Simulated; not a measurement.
Reactions of `BB(C)BCl`.

Gas-phase electronic energies from the program, PBE0-D4/def2-TZVP geometries. CCSD(T)/CBS adds triple-zeta CCSD(T) − MP2 to the extrapolated MP2 energy (def2 sets, frozen cores). This one scheme is used for every species. For Ga outer-core shells are correlated without core-valence functions, which leaves a few kJ/mol of doubt a bond. Scalar relativity is left out up to krypton. One conformer a species, not always the lowest.

```tsv
reaction	CCSD(T)/CBS(def2) (kJ/mol)
`BB(C)BCl` + `[SiH3][CH2][GaH2]` → `BB(C)C[SiH3]` + `Cl[BH][GaH2]`	2
`BB(C)BCl` + `N[SiH2][SiH3]` → `CB([SiH3])BCl` + `B[SiH2]N`	?
`BB(C)BCl` + `COC(C)=N` → `BB(C)OC` + `CC(=N)BCl`	-127
`BB(C)BCl` + `O=CCCl` → `BB(C)CCl` + `O=CBCl`	-13
`BB(C)BCl` + `FCOC(F)F` → `CB(F)BCl` + `BCOC(F)F`	?
`BB(C)BCl` + `CC[SiH3]` → `[SiH3]BCl` + `BB(C)CC`	12
`BB(C)BCl` + NH₃ → `NBCl` + `BBC`	-136
`BB(C)BCl` + `CO[SiH2][SiH3]` → `[SiH3][SiH2]OBCl` + `BB(C)C`	-241
```

Question: Fill in the missing values. (An estimate is asked.)

Answer: The calculation gave: `BB(C)BCl` + `N[SiH2][SiH3]` → `CB([SiH3])BCl` + `B[SiH2]N`: +32.7 kJ/mol; `BB(C)BCl` + `FCOC(F)F` → `CB(F)BCl` + `BCOC(F)F`: -189.5 kJ/mol.

Largest T1 diagnostic: 0.016, for `O=CBCl`.

Wall times of runs on species here (4 to 15 atoms): PBE0-D4/def2-TZVP relaxation (25 runs), 2.4 s to 5.4 min each; PBE0-D4/def2-TZVP vibrational analysis (18 runs), 7.5 s to 3.2 min each. They ran on 2 to 4 threads of various AMD EPYC, Arm Neoverse and Intel Xeon processors (where recorded). Some hosts were shared, so the times are rough. The program was a development build.
